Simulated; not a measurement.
Values are calculated unless marked as measured or tabulated.
Question: The polonium ion Po+, [Hg] 6p3. Code: a radial shooting solver on a logarithmic mesh with Libxc functionals. Model: non-relativistic Kohn-Sham, r2SCAN, spin-polarised, spherical densities, point nucleus; meta-GGA in the generalised Kohn-Sham scheme. Every spin shell is full or empty, so the densities are truly spherical. Functionals are evaluated on that one density, not self-consistently. Rank these orbital-free kinetic functionals by their error against the exact value of the orbitals, and give that value: Thomas-Fermi, von Weizsacker, TF + vW, TF + vW/9, LC94, APBEK, Thakkar, Pearson, LKT, PG1, DePristo-Kress.

Answer: Exact: 20676.0 hartree. From best to worst, with 100 (|E| - |E exact|)/|E exact| (equal figures are ties): LC94 +0.04, APBEK +0.06, DePristo-Kress -0.18, TF + vW/9 -0.66, Thakkar -0.77, Pearson -0.80, Thomas-Fermi -4.53, PG1 +12.19, LKT +15.65, TF + vW +30.31, von Weizsacker -65.16.

The calculation behind this took 0.26 s of wall time on one thread (processor not recorded).
